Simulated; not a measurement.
Reaction (substitution at a C–C bond): `C[CH2][Zn][F]` + H–F → `F[CH2][Zn][F]` + CH₄

Program: an electronic-structure code. Geometries: PBE0-D4/def2-TZVP. ΔE: electronic, gas phase. CCSD(T)/CBS is the MP2 limit (def2-TZVPP, def2-QZVPP) plus CCSD(T) − MP2 in def2-TZVPP, frozen cores. This one scheme is used for every species. DFT in def2-TZVPP. HSE06 is defined as in plane-wave codes. Scalar relativity is left out up to krypton. Each species was taken in one conformer, which may not be the lowest.

```json
{"level": "LDA (SPW92)", "ΔE (kJ/mol)": "53.2"}
{"level": "HSE06", "ΔE (kJ/mol)": "50.1"}
{"level": "HF/def2-QZVPP", "ΔE (kJ/mol)": "35.0"}
{"level": "CCSD/CBS(def2)", "ΔE (kJ/mol)": "59.0"}
```

(1) What does CCSD(T)/CBS give? (Estimate.)

Largest T1 diagnostic among the species: 0.016.

Answers

(1) The program gave: +60.9 kJ/mol. The listed levels differ from it by -7.7, -10.8, -25.9, -1.9 kJ/mol.

From r2SCAN to r2SCAN0 (25 % exact exchange), in def2-TZVPP and without D4, ΔE moves by +6.3 kJ/mol. In def2-TZVPP, CCSD(T) changes the Hartree–Fock value by +22.8 kJ/mol (the triples alone add +1.9 kJ/mol) and MP2 by +34.2 kJ/mol.

Wall-clock times of runs on species here (2 to 9 atoms): CCSD(T)/def2-TZVPP single point (2 runs), 0.25 to 0.55 s each on 2 threads; PBE0-D4/def2-TZVP vibrational analysis (4 runs), 1.2 to 99 s each on 2 to 4 threads. The processor was Arm Neoverse V1 (where recorded). Some hosts were shared, so the times are rough. The program was a development build.
